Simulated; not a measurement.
`C=[CH][GeH3]` + `OC(F)(F)F` → `FC(F)(F)[O][GeH3]` + `C=C` at 500 K and 1 bar (ligand exchange at a Ge–C bond).

Program: an electronic-structure code. Geometries: PBE0-D4/def2-TZVP. ΔE: electronic, gas phase. CCSD(T)/CBS is the MP2 limit (def2-TZVPP, def2-QZVPP) plus CCSD(T) − MP2 in def2-TZVPP, frozen cores. This one scheme is used for every species. For Ge outer-core shells are correlated without core-valence functions, which leaves a few kJ/mol of doubt a bond. Scalar relativity is left out up to krypton. Each species was taken in one conformer, which may not be the lowest.

```
            species  CCSD(T)/CBS energy (Eh)  H − E (kJ/mol)  S (J/(mol·K))
     `C=[CH][GeH3]`              -2155.78858           206.7          349.4
        `OC(F)(F)F`               -413.21409           107.2          331.6
`FC(F)(F)[O][GeH3]`              -2490.53861           158.1          425.4
              `C=C`                -78.48111           155.1          245.3
```

H − E and S are ideal-gas, rigid-rotor, harmonic terms from PBE0-D4/def2-TZVP, for one conformer and one mirror image of each species. 1 Eh = 2625.50 kJ/mol, R = 8.31446 J/(mol·K).

By hand: ΔE, ΔH, ΔS and ΔG.

ΔE = (-2490.53861) + (-78.48111) − (-2155.78858) − (-413.21409) = -0.01705 Eh = -44.8 kJ/mol. Δ(H − E) = 158.1 + 155.1 − 206.7 − 107.2 = -0.7, so ΔH = -45.5 kJ/mol. ΔS = 425.4 + 245.3 − 349.4 − 331.6 = -10.3 J/(mol·K). ΔG = -45.5 − 500 × (-10.3)/1000 = -40.4 kJ/mol.

By hand: the equilibrium constant, and the temperature at which ΔG would vanish if ΔH and ΔS stayed fixed.

log₁₀ K = −ΔG/(RT ln 10) = 4.2. ΔG = 0 at ΔH/ΔS = 4417 K, far beyond where these terms or the molecules hold.

The number of gas molecules stays the same, so ΔS is small and ΔH decides. A doubt of 5 kJ/mol in ΔE shifts log₁₀ K by 0.5 here. Other conformers and mirror images would add mixing entropy, several J/(mol·K) or more a flexible species. Modes under 60 cm⁻¹, often nearly free rotors, make the harmonic entropy too high. These are equilibria of isolated gas molecules and say nothing of rates. Largest T1 diagnostic: 0.012 (customary marks: 0.02 for closed shells, 0.045 for open ones).

Wall-clock times of runs on species here (6 to 9 atoms): PBE0-D4/def2-TZVPP single point (4 runs), 0.5 to 3.6 s each on 2 to 4 threads; CCSD(T)/def2-QZVPP single point, 7 s on one NVIDIA H100 GPU, with 2 threads; PBE0-D4/def2-TZVP relaxation (4 runs), 2.9 to 54 s each on 2 to 4 threads; MP2/def2-QZVPP single point (3 runs), 11 to 28 s each on 2 to 4 threads; CCSD(T)/def2-TZVPP single point (4 runs), 2.7 s to 6.7 min each on 2 to 4 threads; PBE0-D4/def2-TZVP vibrational analysis (4 runs), 12 s to 3.1 min each on 2 to 4 threads. They ran on AMD EPYC 7R13 or Arm Neoverse V1 (where recorded). Some hosts and some GPUs were shared with other jobs. The program was a development build.
